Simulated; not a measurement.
Mo4+, configuration [Kr] 4d2. Calculated with a radial shooting solver on a logarithmic mesh with Libxc functionals: scalar-relativistic Kohn-Sham, PBE, spin-polarised, spherical densities, finite nucleus; open shells are filled with parallel spins first (spin-orbit coupling, left out, can overturn this in heavy ions); Fermi nuclear charge, rms radius 4.4091 fm.

Unscreened Slater integrals over Kohn-Sham orbitals (hartree). They are taken over the spin-up orbitals.

F0(4d,4d): 0.59551
F2(4d,4d): 0.30537
F4(4d,4d): 0.20195
F0(4d,4p): 0.65968
F2(4d,4p): 0.33067
G1(4d,4p): 0.41382
G3(4d,4p): 0.25462
F0(4d,4s): 0.68099
G2(4d,4s): 0.30160
F0(4d,3d): 0.79635
F2(4d,3d): 0.15075
F4(4d,3d): 0.065743
G0(4d,3d): 0.049509
G2(4d,3d): 0.055667
G4(4d,3d): 0.041879
F0(4p,4p): 0.75274
F2(4p,4p): 0.39833
F0(4p,4s): 0.78603
G1(4p,4s): 0.53525
F0(4p,3d): 0.97195
F2(4p,3d): 0.22678
G1(4p,3d): 0.073079
G3(4p,3d): 0.070544
F0(4s,4s): 0.82503
F0(4s,3d): 1.0493
G2(4s,3d): 0.086779
F0(3d,3d): 2.1957
F2(3d,3d): 1.0813
F4(3d,3d): 0.68696

Derived for the open shells (J is the average intra-shell exchange parameter used in DFT+U). 4d: Racah B = F2/49 - 5 F4/441 = 0.003942 hartree, C = 35 F4/441 = 0.01603 hartree, C/B = 4.07, F4/F2 = 0.661, J = (F2 + F4)/14 = 0.03624 hartree.

The run behind this needed 0.14 s of wall time on one thread (processor not recorded).
